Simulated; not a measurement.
The aim was a calculation of lithium fluoride (FLi), singlet, at a GFN2-xTB geometry (such geometries of metal compounds can be far from the true shape) with HF/aug-cc-pVDZ.

Input for the program:
Input:
```yaml
crystal:
  atoms:
    - {symbol: Li, position_ang: [-0.00000000, -0.00000000, -1.14043347]}
    - {symbol: F, position_ang: [0.00000000, 0.00000000, 0.38014449]}
basis:
  gaussian:
    orbitals: aug-cc-pVDZ
hamiltonian:
  xc: hf
```

What the program printed (banner, timings and long lists left out):

```
Error: YAML parse error: error: line 2 column 3: crystal: missing field `lattice` (a structure is typed as `lattice` and `atoms`, a molecule's as `atoms` in Å alone, or read from a run's directory, `checkpoint`)
 --> <input>:2:3
  |
1 | crystal:
2 |   atoms:
  |   ^ crystal: missing field `lattice` (a structure is typed as `lattice` and `atoms`, a molecule's as `atoms` in Å alone, or read from a run's directory, `checkpoint`)
3 |     - {symbol: Li, position_ang: [-0.00000000, -0.00000000, -1.1404…
4 |     - {symbol: F, position_ang: [0.00000000, 0.00000000, 0.38014449…
  |
```

What went wrong, and how is it mended?

periodic was left out. The program stops before any SCF cycle: `Error: YAML parse error: error: line 2 column 3: crystal: missing field 'lattice' (a structure is typed as 'lattice' and 'atoms', a molecule's as 'atoms' in Å alone, or read from a run's directory, 'checkpoint')`. Mend: periodic: [false, false, false].
```diff
 crystal:
+  periodic: [false, false, false]
   atoms:
```
The mended run converges to -106.95617 Eh.
